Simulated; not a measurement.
Values are calculated unless marked as measured or tabulated.
All-electron atom: the dubnium ion Db2+ in [Rn] 5f14 6d2 7s1. Code: a radial shooting solver on a logarithmic mesh with Libxc functionals. Model: Dirac Kohn-Sham, LDA (Slater exchange, Perdew-Wang correlation), spin-unpolarised, spherical densities, finite nucleus; open shells are shared between the two j in proportion to 2j + 1; Fermi nuclear charge, rms radius 5.96 fm (estimated from 0.836 A^(1/3) + 0.57 fm).

Normalised radial functions P(r) = r R(r) (large component), r in bohr:

r	5f7/2
0.001939	0.0000
0.002648	0.0000
0.003618	0.0000
0.004943	0.0000
0.006753	0.0001
0.009226	0.0002
0.0126	0.0007
0.01722	0.0021
0.02352	0.0061
0.03188	0.0165
0.04355	0.0429
0.0595	0.1019
0.08129	0.2156
0.111	0.3903
0.1517	0.5722
0.2073	0.6115
0.2831	0.3322
0.3868	-0.2677
0.5285	-0.8878
0.722	-1.1454
0.9863	-0.9742
1.337	-0.6221
1.826	-0.3009
2.495	-0.1086
3.408	-0.0269
4.656	-0.0039
6.361	-0.0003
8.69	0.0000

5f7/2: eigenvalue -39.288 eV, 1 radial node at r = 0.341 bohr, <r> = 0.913 bohr, 90 % of the charge inside 1.43 bohr.

Run time: the calculation behind this needed 0.23 s of wall time on one thread (processor not recorded).
